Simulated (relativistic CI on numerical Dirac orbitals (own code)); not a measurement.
Energy levels of Fr³⁰⁺

These numbers are calculated, not measured: Dirac-Coulomb-Breit CI, separate exchange-only KLI orbitals for each configuration, model QED (radiative potential, 1s self-energy scaled to tabulated hydrogen-like ionisation energies), unscaled Slater integrals (own radial code, finite nucleus).

Configurations in the expansion (outside the closed core [Ar] 3d10): 4s²4p⁶4d¹⁰4f¹¹, 4s²4p⁶4d¹⁰4f¹⁰5s, 4s²4p⁶4d⁹4f¹², 4s²4p⁶4d¹⁰4f⁹5s², 4s²4p⁶4d¹⁰4f¹⁰5p, 4s²4p⁶4d⁸4f¹³, 4s²4p⁶4d¹⁰4f¹⁰5d, 4s²4p⁵4d¹⁰4f¹², 4s4p⁶4d¹⁰4f¹², 4s²4p⁴4d¹⁰4f¹³, 4s²4p⁵4d⁹4f¹³, 4p⁶4d¹⁰4f¹³, 4s4p⁶4d⁹4f¹³, 4s4p⁶4d¹⁰4f¹¹5s, 4s4p⁵4d¹⁰4f¹³, 4s4p⁶4d¹⁰4f¹¹6s. Levels of other configurations are missing.

```csv
No.,Configuration,Term,J,E (cm⁻¹),%,Landé g,jj configuration (%)
41,4s²4p⁶4d¹⁰4f¹¹,²F°,7/2,341407,90,1.125,4f5/2^4 4f7/2^7 (90)
42,4s²4p⁶4d¹⁰4f¹⁰5s,⁶I,17/2,1135238,72,1.253,4f7/2^4 5s (84)
43,4s²4p⁶4d¹⁰4f¹⁰5s,⁴I,15/2,1153949,42,1.157,4f7/2^4 5s (85)
44,4s²4p⁶4d¹⁰4f¹⁰5s,⁴G,11/2,1183311,44,1.282,4f7/2^4 5s (89)
45,4s²4p⁶4d¹⁰4f¹⁰5s,²G,9/2,1194869,25,1.096,4f7/2^4 5s (89)
46,4s²4p⁶4d¹⁰4f¹⁰5s,⁴P,5/2,1195107,27,1.436,4f7/2^4 5s (93)
47,4s²4p⁶4d¹⁰4f¹⁰5s,⁶I,13/2,1196154,48,1.189,4f7/2^4 5s (44)
48,4s²4p⁶4d¹⁰4f¹⁰5s,⁶I,15/2,1197228,62,1.199,4f5/2^5 4f7/2^5 5s (84)
49,4s²4p⁶4d¹⁰4f¹⁰5s,²D,3/2,1201450,31,1.026,4f7/2^4 5s (96)
50,4s²4p⁶4d¹⁰4f¹⁰5s,⁶I,11/2,1208784,31,1.084,4f7/2^4 5s (53)
51,4s²4p⁶4d¹⁰4f¹⁰5s,⁴I,13/2,1210731,43,1.151,4f5/2^5 4f7/2^5 5s (69)
52,4s²4p⁶4d¹⁰4f¹⁰5s,⁴F,9/2,1215257,41,1.324,4f7/2^4 5s (72)
53,4s²4p⁶4d¹⁰4f¹⁰5s,⁴H,7/2,1223082,25,0.885,4f7/2^4 5s (62)
54,4s²4p⁶4d¹⁰4f¹⁰5s,⁴F,9/2,1225880,31,1.171,4f7/2^4 5s (73)
55,4s²4p⁶4d¹⁰4f¹⁰5s,⁴K,17/2,1227104,34,1.147,4f5/2^5 4f7/2^5 5s (75)
56,4s²4p⁶4d¹⁰4f¹⁰5s,⁴F,7/2,1229300,24,1.090,4f7/2^4 5s (61)
57,4s²4p⁶4d¹⁰4f¹⁰5s,⁶F,11/2,1236422,37,1.217,4f5/2^5 4f7/2^5 5s (75)
58,4s²4p⁶4d¹⁰4f¹⁰5s,⁴I,15/2,1236699,26,1.042,4f5/2^5 4f7/2^5 5s (85)
59,4s²4p⁶4d¹⁰4f¹⁰5s,⁶S,5/2,1237957,42,1.613,4f5/2^5 4f7/2^5 5s (63)
60,4s²4p⁶4d¹⁰4f¹⁰5s,⁶G,13/2,1239398,51,1.257,4f5/2^5 4f7/2^5 5s (76)
61,4s²4p⁶4d¹⁰4f¹⁰5s,⁶I,9/2,1241460,30,1.029,4f5/2^5 4f7/2^5 5s (69)
62,4s²4p⁶4d¹⁰4f¹⁰5s,⁶F,7/2,1245180,26,1.152,4f5/2^5 4f7/2^5 5s (76)
63,4s²4p⁶4d¹⁰4f¹⁰5s,⁴G,9/2,1246482,21,1.157,4f5/2^5 4f7/2^5 5s (87)
64,4s²4p⁶4d¹⁰4f¹⁰5s,⁴D,1/2,1249326,48,-0.110,4f5/2^5 4f7/2^5 5s (93)
65,4s²4p⁶4d¹⁰4f¹⁰5s,⁶F,3/2,1250412,20,1.139,4f5/2^5 4f7/2^5 5s (49)
66,4s²4p⁶4d¹⁰4f¹⁰5s,⁶G,11/2,1251971,47,1.194,4f5/2^5 4f7/2^5 5s (77)
67,4s²4p⁶4d¹⁰4f¹⁰5s,⁴L,19/2,1252152,83,1.138,4f5/2^5 4f7/2^5 5s (99)
68,4s²4p⁶4d¹⁰4f¹⁰5s,⁴F,7/2,1255138,37,1.178,4f5/2^5 4f7/2^5 5s (85)
69,4s²4p⁶4d¹⁰4f¹⁰5s,⁴G,11/2,1257175,43,1.225,4f5/2^5 4f7/2^5 5s (54)
70,4s²4p⁶4d¹⁰4f¹⁰5s,⁴F,5/2,1259313,36,1.155,4f5/2^5 4f7/2^5 5s (86)
71,4s²4p⁶4d¹⁰4f¹⁰5s,²D,3/2,1260597,31,1.089,4f5/2^5 4f7/2^5 5s (92)
72,4s²4p⁶4d¹⁰4f¹⁰5s,⁴F,5/2,1262192,34,1.145,4f5/2^5 4f7/2^5 5s (62)
73,4s²4p⁶4d¹⁰4f¹⁰5s,²L,17/2,1262673,50,1.043,4f5/2^5 4f7/2^5 5s (97)
74,4s²4p⁶4d¹⁰4f¹⁰5s,⁴F,3/2,1264554,38,0.847,4f5/2^5 4f7/2^5 5s (84)
75,4s²4p⁶4d¹⁰4f¹⁰5s,⁴I,15/2,1265314,37,1.102,4f5/2^5 4f7/2^5 5s (85)
76,4s²4p⁶4d¹⁰4f¹⁰5s,⁴K,13/2,1267336,35,0.979,4f5/2^5 4f7/2^5 5s (78)
77,4s²4p⁶4d¹⁰4f¹⁰5s,⁴F,9/2,1269287,41,1.227,4f5/2^5 4f7/2^5 5s (78)
78,4s²4p⁶4d¹⁰4f¹⁰5s,⁴M,21/2,1270749,91,1.130,4f5/2^5 4f7/2^5 5s (93)
79,4s²4p⁶4d¹⁰4f¹⁰5s,⁶D,9/2,1275085,22,1.168,4f5/2^5 4f7/2^5 5s (76)
80,4s²4p⁶4d¹⁰4f¹⁰5s,⁶I,7/2,1275599,22,1.042,4f5/2^5 4f7/2^5 5s (55)
81,4s²4p⁶4d¹⁰4f¹⁰5s,⁴F,7/2,1277777,24,1.166,4f5/2^5 4f7/2^5 5s (87)
82,4s²4p⁶4d¹⁰4f¹⁰5s,⁶G,5/2,1278567,23,0.943,4f5/2^5 4f7/2^5 5s (84)
83,4s²4p⁶4d¹⁰4f¹⁰5s,⁴H,13/2,1280976,47,1.164,4f5/2^4 4f7/2^6 5s (65)
84,4s²4p⁶4d¹⁰4f¹⁰5s,²M,19/2,1281629,53,1.045,4f5/2^5 4f7/2^5 5s (93)
85,4s²4p⁶4d¹⁰4f¹⁰5s,⁴K,11/2,1283195,34,0.942,4f5/2^5 4f7/2^5 5s (74)
```

Energies count from the lowest computed level; ° marks odd parity. Filled j subshells are mostly left out of the jj labels.

The mean weight of the leading LS term, summed over parents, in these 45 levels is 40 %, and that of the leading jj configuration (from the same eigenvectors) 78 %, so jj coupling describes them better and the LS labels are nominal.

At this charge energies of transitions that change n are usually good to better than 1 %, and those within a shell (Δn = 0) to a few per cent. Terms inside the open d or f shell come out 10 to 20 % too wide with unscaled integrals.

LS names give the leading component of a level, which can be under half, so a name can repeat, a term be missing and a line seem to break the LS rules.

Cost: the run behind this took 2 s of wall time on one thread (processor not recorded).
